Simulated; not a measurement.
C₉H₅ClO₃W⁺, that is W(C6H5Cl)(CO)3 with one electron fewer, relaxed as a doublet with UKS r2SCAN-D4/def2-SVP, starting from the r2SCAN-D4/def2-SVP geometry of the neutral singlet. Force threshold 0.03 eV/Å.

In the def2 sets W takes a core potential; there is no spin–orbit coupling.

Start:

Cartesian coordinates in Å:
```
W -0.157 -0.602 -0.368
C 0.877 1.525 -0.407
Cl 1.712 2.291 -1.720
C 1.618 0.737 0.517
C 0.915 0.117 1.590
C -0.471 0.355 1.799
C -1.187 1.125 0.841
C -0.518 1.761 -0.245
H 2.690 0.591 0.376
H 1.467 -0.520 2.286
H -0.992 -0.108 2.638
H -2.264 1.268 0.956
H -1.055 2.385 -0.959
C 0.377 -0.869 -2.267
O 0.719 -0.959 -3.370
C -1.941 -1.348 -0.834
O -3.006 -1.741 -1.072
C 0.426 -2.469 -0.010
O 0.790 -3.540 0.249
```

(1) Estimate the energy that the relaxation releases and the steps that it takes.

(2) Does the start keep its bonding and symmetry?

(3) Predict the relaxed structure.

Results:

(1) 0.29 eV, in 6 steps; 26 s on 2 threads of AMD EPYC 7R13 on a shared host and a share (18 GiB) of an NVIDIA H100 80GB HBM3. No frequencies were taken in this run, so the end may be a saddle point.

(2) By distances, no bond broke or formed. The bond that changes most is W1–C2, from 2.37 to 2.47 Å (atoms count from 1). Point group Cs at the start, Cs at the end, both within 0.05 Å.

(3) 
| atom | x (Å) | y (Å) | z (Å) |
| --- | --- | --- | --- |
| W1 | -0.236 | -0.688 | -0.261 |
| C2 | 0.866 | 1.513 | -0.396 |
| Cl3 | 1.676 | 2.213 | -1.731 |
| C4 | 1.589 | 0.688 | 0.504 |
| C5 | 0.915 | 0.153 | 1.644 |
| C6 | -0.449 | 0.458 | 1.877 |
| C7 | -1.189 | 1.162 | 0.896 |
| C8 | -0.534 | 1.703 | -0.252 |
| H9 | 2.657 | 0.517 | 0.350 |
| H10 | 1.478 | -0.442 | 2.368 |
| H11 | -0.953 | 0.065 | 2.765 |
| H12 | -2.256 | 1.348 | 1.040 |
| H13 | -1.081 | 2.304 | -0.981 |
| C14 | 0.324 | -0.927 | -2.183 |
| O15 | 0.658 | -1.027 | -3.274 |
| C16 | -2.018 | -1.313 | -0.978 |
| O17 | -3.048 | -1.627 | -1.370 |
| C18 | 0.559 | -2.535 | -0.078 |
| O19 | 1.041 | -3.567 | 0.059 |
Bond lengths: 9 × C–W 2.02 to 2.47 Å; 6 × C–C 1.42 to 1.43 Å; 3 × C–O 1.15 Å; 1 × C–Cl 1.71 Å; 5 × C–H 1.09 Å.
